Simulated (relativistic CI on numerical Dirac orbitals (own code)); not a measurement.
Calculated levels, Hs⁸²⁺

Method of calculation: Dirac-Coulomb-Breit CI, orbitals from a KLI potential per configuration, model QED (radiative potential, 1s self-energy scaled to tabulated hydrogen-like ionisation energies), unscaled Slater integrals (own radial code, finite nucleus).

Configurations in the expansion (outside the closed core [Ne]): 3s2 3p6 3d8, 3s2 3p5 3d9, 3s2 3p4 3d10, 3s 3p6 3d9, 3p6 3d10, 3s 3p5 3d10, 3s2 3p6 3d7 4s, 3s2 3p6 3d7 4p, 3s2 3p6 3d7 4d, 3s2 3p4 3d9 4s, 3s2 3p5 3d8 4s, 3s2 3p6 3d7 4f, 3s2 3p4 3d9 4p, 3s2 3p6 3d6 4s2, 3s2 3p5 3d8 4p, 3s2 3p4 3d9 4d. Levels of other configurations are missing.

The lowest level is 3s2 3p6 3d8 3F_4, with 82 % of that term; Hund's rules for 3s2 3p6 3d8 give 3F with J = 4, in agreement.

```
No.  Configuration  Term  J  E (10³ cm⁻¹)    %  Landé g  Lifetime (s)
  1    3s2 3p6 3d8    3F  4           0.0   82    1.179              
  2    3s2 3p6 3d8    1D  2         126.6   48    1.168      6.18e+00
  3    3s2 3p6 3d8    1S  0         414.6   57               2.45e-02
  4    3s2 3p6 3d8    3F  3        3247.2  100    1.056      1.30e-09
  5    3s2 3p6 3d8    3P  2        3377.4   51    1.136      2.30e-09
  6    3s2 3p6 3d8    1G  4        3423.1   82    1.017      5.23e-09
  7    3s2 3p6 3d8    3P  1        3460.3  100    1.476      1.76e-09
  8    3s2 3p6 3d8    3F  2        6588.7   65    0.779      8.88e-10
  9    3s2 3p6 3d8    3P  0        6921.0   57               8.10e-10
 10    3s2 3p5 3d9   3F°  4        8159.7  100    1.222      3.77e-13
 11    3s2 3p5 3d9   1D°  2        8296.6   49    1.175      1.68e-13
 12    3s2 3p5 3d9   3D°  3        8506.9   74    1.220      8.57e-14
 13    3s2 3p5 3d9   1P°  1        8659.0   58    1.090      1.18e-13
 14    3s2 3p5 3d9   3D°  2       11601.2   54    1.044      1.26e-13
 15    3s2 3p5 3d9   3F°  3       11718.6   54    1.030      1.26e-13
 16    3s2 3p5 3d9   3P°  0       11719.0  100               1.33e-13
 17    3s2 3p5 3d9   3P°  1       11723.4   51    1.021      1.23e-13
 18   3s2 3p4 3d10    3P  2       16757.1   67    1.306      6.09e-14
 19   3s2 3p4 3d10    1S  0       17037.7   66               5.81e-14
 20    3s2 3p5 3d9   3P°  2       26454.5   48    1.267      6.38e-15
 21    3s2 3p5 3d9   3F°  3       26527.2   43    1.080      6.10e-15
 22    3s2 3p5 3d9   3F°  2       29478.9   74    0.734      1.31e-14
 23    3s2 3p5 3d9   3D°  1       29952.6   49    0.809      5.37e-15
 24     3s 3p6 3d9    3D  3       29977.4  100    1.304      5.48e-15
 25     3s 3p6 3d9    1D  2       30150.5   56    1.050      5.52e-15
 26     3d7(4F) 4s    5F  5       31123.8   51    1.263      1.89e-11
 27     3d7(4F) 4s    3F  4       31176.0   42    1.101      4.07e-12
 28     3d7(2P) 4s    3P  2       31328.0   51    1.383      7.74e-12
 29     3d7(2P) 4s    1P  1       31348.8   32    0.978      4.89e-12
 30     3d7(2D) 4s    3D  3       31433.2   53    1.317      2.84e-12
```

Energies count from the lowest computed level; ° marks odd parity; lifetimes are radiative, by E1, M1, E2, M2 decay to levels of this space only. Percentages are summed over parent terms; the parents shown are those of the largest component, closed shells are left out there.

The mean weight of the leading LS term, summed over parents, in these 30 levels is 64 %, and that of the leading jj configuration (from the same eigenvectors) 100 %, so jj coupling describes them better and the LS labels are nominal.

At this charge energies of transitions that change n are usually good to better than 1 %, and those within a shell (Δn = 0) to a few per cent.

LS names give the leading component of a level, which can be under half, so a name can repeat, a term be missing and a line seem to break the LS rules.

Run time: the run behind this took 0.69 s of wall time on one thread (processor not recorded).
